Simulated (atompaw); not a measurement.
## Which change was made? (Es, PAW (atompaw))

- Element: einsteinium (Es)
- Generator: atompaw 4.2.0.5
- Type: PAW
- Functional: LDA (PW92)
- Relativity: scalar-relativistic
- Frozen core: [Xe] 4f14 5d10
- Valence charge: 21
- Reference configuration: 5f11 6s2 6p6 6d0 7s1.5 7p0.5
- Partial waves: 6s (bound): rc 2.35 bohr; 7s (bound): rc 3.00 bohr; 6p (bound): rc 2.95 bohr; 7p (bound): rc 2.80 bohr; 6d (bound, empty): rc 3.00 bohr; 6d channel at 0.25 Ry: rc 3.00 bohr; 5f (bound): rc 1.25 bohr; 5f channel at 2.65 Ry: rc 1.25 bohr
- Local potential: ultrasoft scheme with l = 4 at 0 Ry, radius 2.10 bohr
- Core correction: smooth core density matched at 2.70 bohr
- Augmentation charge: besselshape compensation charge, radius 2.30 bohr; PAW radius 3.00 bohr; waves and projectors: custom polynom vanderbiltortho

Cutoffs, loose and tight: the cutoffs (Ry, on a coarse ladder) from which the occupation-weighted sum of valence levels, in a spherical-Bessel basis at the reference potential, stays within 10 and 1 mRy of its value at 400 Ry. They see the waves, projectors and local potential, not the compensation charge or the core.

The base gives: outcome: generated; cutoff, loose: 140 Ry; cutoff, tight: 230 Ry; bound ghosts: none.

Problem. After one change the result is: outcome: generated; cutoff, loose: 200 Ry; cutoff, tight: 300 Ry; bound ghosts: p. Which change was it?
A. all radii scaled by about 1.26 (s 2.96, p 3.72, d 3.78, f 1.58 bohr); local potential ultrasoft scheme with l = 4 at 0 Ry, radius 2.66 bohr; augmentation besselshape compensation charge, radius 2.90 bohr; PAW radius 3.78 bohr; waves and projectors: custom polynom vanderbiltortho; core correction smooth core density matched at 3.40 bohr
B. all radii scaled by about 0.88 (s 2.06, p 2.58, d 2.62, f 1.10 bohr); local potential ultrasoft scheme with l = 4 at 0 Ry, radius 1.84 bohr; augmentation besselshape compensation charge, radius 2.00 bohr; PAW radius 2.62 bohr; waves and projectors: custom polynom vanderbiltortho; core correction smooth core density matched at 2.36 bohr
C. all radii scaled by about 0.79 (s 1.86, p 2.34, d 2.38, f 1.00 bohr); local potential ultrasoft scheme with l = 4 at 0 Ry, radius 1.66 bohr; augmentation besselshape compensation charge, radius 1.82 bohr; PAW radius 2.38 bohr; waves and projectors: custom polynom vanderbiltortho; core correction smooth core density matched at 2.14 bohr

Solution. C. The others give: all radii scaled by about 1.26 (s 2.96, p 3.72, d 3.78, f 1.58 bohr); local potential ultrasoft scheme with l = 4 at 0 Ry, radius 2.66 bohr; augmentation besselshape compensation charge, radius 2.90 bohr; PAW radius 3.78 bohr; waves and projectors: custom polynom vanderbiltortho; core correction smooth core density matched at 3.40 bohr → outcome: generated; cutoff, loose: 80 Ry; cutoff, tight: 140 Ry; bound ghosts: none | all radii scaled by about 0.88 (s 2.06, p 2.58, d 2.62, f 1.10 bohr); local potential ultrasoft scheme with l = 4 at 0 Ry, radius 1.84 bohr; augmentation besselshape compensation charge, radius 2.00 bohr; PAW radius 2.62 bohr; waves and projectors: custom polynom vanderbiltortho; core correction smooth core density matched at 2.36 bohr → outcome: generated; cutoff, loose: 160 Ry; cutoff, tight: 260 Ry; bound ghosts: p.

Timing: 4 timed runs behind this took 15 to 17 s of wall time each, on one thread (processor not recorded).
